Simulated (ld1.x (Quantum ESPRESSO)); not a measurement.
## Building the PAW potential for Er (Z = 68) (PBE, fully relativistic).

Input for ld1.x (Quantum ESPRESSO) 7.5:

```
&input
   title='Er', zed=68., rel=2, dft='PBE', iswitch=3,
   config='[Xe] 4f11 5d1 6s2 6p0', rel_dist='average',
   nld=7, rlderiv=3.35, eminld=-6.0, emaxld=5.0, deld=0.02
 /
 &inputp
   pseudotype=3, lpaw=.true., tm=.true., lloc=-2, rcloc=1.85,
   nlcc=.true.,
   which_augfun='GAUSS', rmatch_augfun=1.05,
   file_pseudopw='Er.UPF', file_wfcaegen='ae.wfc', file_wfcncgen='nc.wfc', file_beta='beta', file_chi='chi', file_wfcusgen='us.wfc'
 /
8
5S  1  0   2.00   0.00  1.60  1.80  0.0
6S  2  0   2.00   0.00  1.60  1.80  0.0
5P  2  1   6.00   0.00  2.30  3.10  0.0
6P  3  1   0.00   0.00  2.30  3.10  0.0
5D  3  2   1.00   0.00  1.45  2.00  0.0
5D  3  2   0.00   0.80  1.45  2.00  0.0
4F  4  3  11.00   0.00  1.10  1.35  0.0
4F  4  3   0.00  -0.15  1.10  1.35  0.0
 &test
   configts(1)='4f11 5s2 5p6 5d1 6s2 6p0'
 /
```

Command:

```bash
ld1.x < Er.in > Er.out
```

The program printed (shortened: banner, matrices, multipoles, cross overlaps and the repeated all-electron block are left out):

```
Program LD1 v.7.5
     --------------------------- All-electron run ----------------------------

     Er
     dirac relativistic calculation

     atomic number is 68.00
     dft =PBE   lsd =0 sic =0 latt =0  beta=0.20 tr2=1.0E-14
     Exchange-correlation= PBE
                           (   1   4   3   4   0   0   0)
     mesh =1267 r(mesh) = 100.03222 a.u. xmin = -7.00 dx = 0.01250
     1 Ry =  13.60569312 eV, c = 137.03599908

     n l j   nl                  e(Ry)          e(Ha)          e(eV)
     Spin orbit split results
     1 0 0.5 1S 1( 2.00)     -4212.6176     -2106.3088    -57315.5820
     2 0 0.5 2S 1( 2.00)      -707.7293      -353.8646     -9629.1473
     2 1 0.5 2P 1( 2.00)      -674.0477      -337.0238     -9170.8859
     2 1 1.5 2P 1( 4.00)      -606.6582      -303.3291     -8254.0056
     3 0 0.5 3S 1( 2.00)      -159.0314       -79.5157     -2163.7324
     3 1 0.5 3P 1( 2.00)      -144.2677       -72.1338     -1962.8618
     3 1 1.5 3P 1( 4.00)      -130.1153       -65.0576     -1770.3083
     4 0 0.5 4S 1( 2.00)       -31.8138       -15.9069      -432.8490
     4 1 0.5 4P 1( 2.00)       -25.9133       -12.9566      -352.5678
     4 1 1.5 4P 1( 4.00)       -22.7194       -11.3597      -309.1129
     3 2 1.5 3D 1( 4.00)      -104.8930       -52.4465     -1427.1415
     3 2 2.5 3D 1( 6.00)      -101.8010       -50.9005     -1385.0725
     5 0 0.5 5S 1( 2.00)        -4.1091        -2.0545       -55.9068
     5 1 0.5 5P 1( 2.00)        -2.4841        -1.2420       -33.7973
     5 1 1.5 5P 1( 4.00)        -2.0662        -1.0331       -28.1117
     4 2 1.5 4D 1( 4.00)       -13.0115        -6.5058      -177.0311
     4 2 2.5 4D 1( 6.00)       -12.4294        -6.2147      -169.1107
     4 3 2.5 4F 1( 4.71)        -0.7424        -0.3712       -10.1005
     4 3 3.5 4F 1( 6.29)        -0.6578        -0.3289        -8.9492
     5 2 1.5 5D 1( 0.40)        -0.1668        -0.0834        -2.2701
     5 2 2.5 5D 1( 0.60)        -0.1449        -0.0724        -1.9708
     6 0 0.5 6S 1( 2.00)        -0.3244        -0.1622        -4.4139
     6 1 0.5 6P 1( 0.00)        -0.1132        -0.0566        -1.5407
     6 1 1.5 6P 1( 0.00)        -0.0923        -0.0462        -1.2560
     Averaged results
     1 0     1S 1( 2.00)     -4212.6176     -2106.3088    -57315.5820
     2 0     2S 1( 2.00)      -707.7293      -353.8646     -9629.1473
     2 1     2P 1( 6.00)      -629.1214      -314.5607     -8559.6324
     3 0     3S 1( 2.00)      -159.0314       -79.5157     -2163.7324
     3 1     3P 1( 6.00)      -134.8327       -67.4164     -1834.4928
     4 0     4S 1( 2.00)       -31.8138       -15.9069      -432.8490
     4 1     4P 1( 6.00)       -23.7840       -11.8920      -323.5978
     3 2     3D 1(10.00)      -103.0378       -51.5189     -1401.9001
     5 0     5S 1( 2.00)        -4.1091        -2.0545       -55.9068
     5 1     5P 1( 6.00)        -2.2055        -1.1027       -30.0069
     4 2     4D 1(10.00)       -12.6623        -6.3311      -172.2789
     4 3     4F 1(11.00)        -0.6940        -0.3470        -9.4426
     5 2     5D 1( 1.00)        -0.1537        -0.0768        -2.0905
     6 0     6S 1( 2.00)        -0.3244        -0.1622        -4.4139
     6 1     6P 1( 0.00)        -0.0993        -0.0496        -1.3509

     final scf error:  1.4E-15 reached in  33 iterations

     Etot =  -26199.098052 Ry,  -13099.549026 Ha, -356456.888193 eV

     Ekin =   28923.982101 Ry,   14461.991051 Ha,  393530.824365 eV
     Encl =  -64800.239614 Ry,  -32400.119807 Ha, -881652.174482 eV
     Eh   =   10234.956290 Ry,    5117.478145 Ha,  139253.674408 eV
     Exc  =    -557.796829 Ry,    -278.898415 Ha,   -7589.212485 eV

     normalization and overlap integrals

     s(1S/1S) =  1.000000  <r> =   0.0204  <r2> =    0.0006  r(max) =   0.0128
     s(2S/2S) =  1.000000  <r> =   0.0859  <r2> =    0.0088  r(max) =   0.0728
     s(2P/2P) =  1.000000  <r> =   0.0715  <r2> =    0.0063  r(max) =   0.0553
     s(2P/2P) =  1.000000  <r> =   0.0787  <r2> =    0.0075  r(max) =   0.0611
     s(3S/3S) =  1.000000  <r> =   0.2249  <r2> =    0.0579  r(max) =   0.2081
     s(3P/3P) =  1.000000  <r> =   0.2146  <r2> =    0.0536  r(max) =   0.1955
     s(3P/3P) =  1.000000  <r> =   0.2283  <r2> =    0.0605  r(max) =   0.2081
     s(4S/4S) =  1.000000  <r> =   0.5076  <r2> =    0.2911  r(max) =   0.4750
     s(4P/4P) =  1.000000  <r> =   0.5165  <r2> =    0.3039  r(max) =   0.4750
     s(4P/4P) =  1.000000  <r> =   0.5478  <r2> =    0.3415  r(max) =   0.5056
     s(3D/3D) =  1.000000  <r> =   0.2013  <r2> =    0.0476  r(max) =   0.1641
     s(3D/3D) =  1.000000  <r> =   0.2055  <r2> =    0.0495  r(max) =   0.1683
     s(5S/5S) =  1.000000  <r> =   1.2365  <r2> =    1.7217  r(max) =   1.1113
     s(5P/5P) =  1.000000  <r> =   1.3879  <r2> =    2.1919  r(max) =   1.1978
     s(5P/5P) =  1.000000  <r> =   1.4943  <r2> =    2.5447  r(max) =   1.2911
     s(4D/4D) =  1.000000  <r> =   0.5756  <r2> =    0.3847  r(max) =   0.5056
     s(4D/4D) =  1.000000  <r> =   0.5866  <r2> =    0.3995  r(max) =   0.5184
     s(4F/4F) =  1.000000  <r> =   0.7690  <r2> =    0.7824  r(max) =   0.5056
     s(4F/4F) =  1.000000  <r> =   0.7837  <r2> =    0.8174  r(max) =   0.5056
     s(5D/5D) =  1.000000  <r> =   2.7914  <r2> =    9.8424  r(max) =   1.8552
     s(5D/5D) =  1.000000  <r> =   2.9344  <r2> =   10.9266  r(max) =   1.9022
     s(6S/6S) =  1.000000  <r> =   3.7888  <r2> =   16.3641  r(max) =   3.2155
     s(6P/6P) =  1.000000  <r> =   5.1916  <r2> =   31.2893  r(max) =   4.1808
     s(6P/6P) =  1.000000  <r> =   5.6256  <r2> =   36.7504  r(max) =   4.5064

     ------------------------ End of All-electron run ------------------------

     --------------------- Generating PAW atomic setup --------------------

      Generating local potential from pseudized AE potential:
      Matching radius rcloc =   1.8500
      Enforcing V''(0)=0 (lloc=-2)

      Local pseudo, rcloc= 1.832 Estimated cut-off energy=     9.53 Ry

      Computing core charge for nlcc:

       r > 0.69 : true rho core
       r < 0.69 : rho core = a sin(br)/r    a=  66.16  b=   3.74

      Integrated core pseudo-charge :  17.08

     Fully relativistic calculation: |psi|^2

     Wfc 5S LC norm =  0.99968781 SC norm =  0.00031218 missing  0.00000000
     Speed at rcutus      0.634 a.u.,  v/c =  0.004627,  (v/c)^2 = -0.00002140

     Wfc 6S LC norm =  0.99996805 SC norm =  0.00003026 missing  0.00000170
     Speed at rcutus      0.321 a.u.,  v/c =  0.002340,  (v/c)^2 =  0.00000548

     Wfc 5P LC norm =  0.99975313 SC norm =  0.00024686 missing  0.00000001
     Speed at rcutus      0.162 a.u.,  v/c =  0.001184,  (v/c)^2 = -0.00000140

     Wfc 5P LC norm =  0.99978577 SC norm =  0.00021417 missing  0.00000006
     Speed at rcutus      0.189 a.u.,  v/c =  0.001380,  (v/c)^2 = -0.00000191

     Wfc 6P LC norm =  0.99998389 SC norm =  0.00001591 missing  0.00000021
     Speed at rcutus      0.331 a.u.,  v/c =  0.002418,  (v/c)^2 =  0.00000584

     Wfc 6P LC norm =  0.99998617 SC norm =  0.00001153 missing  0.00000230
     Speed at rcutus      0.290 a.u.,  v/c =  0.002119,  (v/c)^2 =  0.00000449

     Wfc 5D LC norm =  0.99993265 SC norm =  0.00006733 missing  0.00000003
     Speed at rcutus      0.846 a.u.,  v/c =  0.006174,  (v/c)^2 =  0.00003812

     Wfc 5D LC norm =  0.99993868 SC norm =  0.00005869 missing  0.00000263
     Speed at rcutus      0.829 a.u.,  v/c =  0.006053,  (v/c)^2 =  0.00003664

     Wfc 4F LC norm =  0.99932945 SC norm =  0.00067055 missing  0.00000000
     Speed at rcutus      1.045 a.u.,  v/c =  0.007626,  (v/c)^2 =  0.00005816

     Wfc 4F LC norm =  0.99934520 SC norm =  0.00065477 missing  0.00000002
     Speed at rcutus      1.076 a.u.,  v/c =  0.007852,  (v/c)^2 =  0.00006165
      Wfc-us  5S rcutus= 1.787  Estimated cut-off energy=    16.77 Ry
      Wfc-us  6S rcutus= 1.787  Estimated cut-off energy=    32.46 Ry
      Wfc-us  5P rcutus= 3.097  Estimated cut-off energy=     9.42 Ry
      Wfc-us  5P rcutus= 3.097  Estimated cut-off energy=     9.28 Ry
      Wfc-us  6P rcutus= 3.097  Estimated cut-off energy=     7.28 Ry
      Wfc-us  6P rcutus= 3.097  Estimated cut-off energy=    17.43 Ry
      Wfc-us  5D rcutus= 2.025  Estimated cut-off energy=    27.25 Ry
      Wfc-us  5D rcutus= 2.025  Estimated cut-off energy=    27.16 Ry
      Wfc-us  5D rcutus= 2.025  Estimated cut-off energy=    29.83 Ry
      Wfc-us  5D rcutus= 2.025  Estimated cut-off energy=    29.52 Ry
      Wfc-us  4F rcutus= 1.357  Estimated cut-off energy=    86.90 Ry
      Wfc-us  4F rcutus= 1.357  Estimated cut-off energy=    86.79 Ry
      Wfc-us  4F rcutus= 1.357  Estimated cut-off energy=   102.41 Ry
      Wfc-us  4F rcutus= 1.357  Estimated cut-off energy=    97.88 Ry

     Required augmentation: GAUSS   radius:    1.050000
     Message from routine us2paw:
     GAUSS augmentation functions are ususally harder than BESSEL; use BESSEL instead unless you have discontinuity in local potential

     Estimated PAW energy = -888.644809 Ryd

     ------------------- End of pseudopotential generation -------------------

     Computing logarithmic derivative in   3.35940

       Warning: n=3, l=1 expected 1 nodes, found 0
       Setting wfc to zero for this iteration
       (This warning will only be printed once per wavefunction)

       Zero norm: self consistency problem; state:  9 (l=  1, j=0.5)
     Computing logarithmic derivative in   3.35940
     Computing the partial wave expansion
     R is outside the sphere for l=    0 j= 0.50
     R is outside the sphere for l=    0 j= 0.50
     R is outside the sphere for l=    1 j= 0.50
     R is outside the sphere for l=    1 j= 0.50
     R is outside the sphere for l=    1 j= 1.50
     R is outside the sphere for l=    1 j= 1.50
     R is outside the sphere for l=    2 j= 1.50
     R is outside the sphere for l=    2 j= 1.50
     R is outside the sphere for l=    2 j= 2.50
     R is outside the sphere for l=    2 j= 2.50
     R is outside the sphere for l=    3 j= 2.50
     R is outside the sphere for l=    3 j= 2.50
     R is outside the sphere for l=    3 j= 3.50
     R is outside the sphere for l=    3 j= 3.50

     ---------------------- Testing the pseudopotential ----------------------

     Er
     dirac relativistic calculation

     atomic number is 68.00   valence charge is 22.00
     dft = SLA  PW   PBX  PBC   lsd =0 sic =0 latt =0  beta=0.20 tr2=1.0E-14
     mesh =1267 r(mesh) = 100.03222 xmin = -7.00 dx = 0.01250

     n l  j  nl             e AE (Ry)       e PS (Ry)    De AE-PS (Ry)
     4 3 2.5 4F   1( 4.71)       -0.74237       -0.74238        0.00001
     4 3 3.5 4F   1( 6.29)       -0.65775       -0.65776        0.00001
     1 0 0.5 5S   1( 2.00)       -4.10908       -4.10908        0.00000
     2 1 0.5 5P   1( 2.00)       -2.48406       -2.48406        0.00001
     2 1 1.5 5P   1( 4.00)       -2.06617       -2.06618        0.00001
     3 2 1.5 5D   1( 0.40)       -0.16685       -0.16685       -0.00000
     3 2 2.5 5D   1( 0.60)       -0.14485       -0.14486        0.00000
     2 0 0.5 6S   1( 2.00)       -0.32441       -0.32441       -0.00000
     3 1 0.5 6P   1( 0.00)       -0.11324       -0.11324        0.00000
     3 1 1.5 6P   1( 0.00)       -0.09231       -0.09231        0.00000

     eps = 1.7E-15  iter =  5

     Etot =  -26199.098052 Ry,  -13099.549026 Ha, -356456.888193 eV
     Etotps =  -888.644800 Ry,    -444.322400 Ha,  -12090.628438 eV

     Ekin =     715.440948 Ry,     357.720474 Ha,    9734.069987 eV
     Encl =   -1411.273092 Ry,    -705.636546 Ha,  -19201.348608 eV
     Ehrt =     364.984165 Ry,     182.492082 Ha,    4965.862544 eV
     Ecxc =    -557.796820 Ry,    -278.898410 Ha,   -7589.212361 eV
     (Ecc =     -52.673688 Ry,     -26.336844 Ha,    -716.662039 eV)

     ---------------------- End of pseudopotential test ----------------------
```

Generation and configuration tests took about 6.4 s on one core of a shared server CPU.
